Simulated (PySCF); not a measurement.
One ligand Y is varied and pulled off as a radical: Cd(NH2)1–Y. All species are isolated molecules in the gas phase. One relaxed conformer stands for each flexible species; it need not be the lowest. Multiplicities are imposed; where one is given, others were not computed. Strings in code marks are SMILES.

The LUMO from two functionals at the same geometries (PBE-D3(BJ)/def2-SVP), both in PySCF: PBE-D3(BJ)/def2-TZVP and TPSSh-D3(BJ)/def2-TZVP. 

| species | PBE-D3(BJ)/def2-TZVP (eV) | TPSSh-D3(BJ)/def2-TZVP (eV) |
|---|---|---|
| Y = Br ([Cd(NH2)(Br)]) | -2.39 | -1.90 |
| Y = OH | -1.92 | -1.40 |
| Y = NH2 ([Cd(NH2)2]) | -1.50 | -1.01 |
| Y = CH3 | -1.04 | -0.57 |
| Y = N(CH3)2 | -1.54 | -1.03 |
| Y = SH ([Cd(NH2)(SH)]) | -1.91 | -1.43 |

Over these rows, drawn at random from the members with no instability flagged (it was tested for open shells, ions and some series alone), PBE minus TPSSh-D3(BJ): mean -0.49 eV, from -0.52 eV to -0.47 eV.
